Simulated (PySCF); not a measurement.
C₂H₅ClGaN, SMILES C=[CH][Ga]([NH2])[Cl]. Heavy atoms are numbered as in [Ga:1]([Cl:2])([CH:3]=[CH2:4])[NH2:8]. Hydrogens are named by the atom that carries them.

Geometry optimised at r2SCAN-D4/def2-SVP. The structure was generated by enumeration; whether it is a known compound was not checked. One conformer was computed; it need not be the lowest.

All values below come from M06-2X/def2-TZVP run with PySCF.

ESP charges are fitted to the potential on shells at 1.4 to 2.0 van der Waals radii. Atomic charges (e), one atom of each kind:

```json
[
 {"atom": "Ga1", "Mulliken": "0.75", "IAO": "0.92", "ESP fit": "0.83", "Löwdin": "-0.01", "meta-Löwdin": "?"},
 {"atom": "Cl2", "Mulliken": "-0.33", "IAO": "-0.37", "ESP fit": "-0.34", "Löwdin": "0.14", "meta-Löwdin": "?"},
 {"atom": "C3 (CH)", "Mulliken": "-0.38", "IAO": "-0.46", "ESP fit": "-0.35", "Löwdin": "-0.33", "meta-Löwdin": "-0.34"},
 {"atom": "C4 (CH2)", "Mulliken": "-0.23", "IAO": "-0.25", "ESP fit": "-0.31", "Löwdin": "-0.20", "meta-Löwdin": "?"},
 {"atom": "H on C3", "Mulliken": "0.15", "IAO": "0.16", "ESP fit": "0.15", "Löwdin": "0.15", "meta-Löwdin": "0.13"},
 {"atom": "H on C4", "Mulliken": "0.14", "IAO": "0.15", "ESP fit": "0.17", "Löwdin": "0.12", "meta-Löwdin": "0.12"},
 {"atom": "N8 (NH2)", "Mulliken": "-0.72", "IAO": "-0.84", "ESP fit": "-1.12", "Löwdin": "-0.31", "meta-Löwdin": "-0.70"},
 {"atom": "H on N8", "Mulliken": "0.26", "IAO": "0.27", "ESP fit": "0.40", "Löwdin": "0.16", "meta-Löwdin": "?"}
]
```

Task: Complete the blanks. (The exact figures need the calculation; the answer reports its results.)

Result: 
- Ga1, meta-Löwdin: 0.75
- Cl2, meta-Löwdin: -0.35
- C4 (CH2), meta-Löwdin: -0.19
- H on N8, meta-Löwdin: 0.24
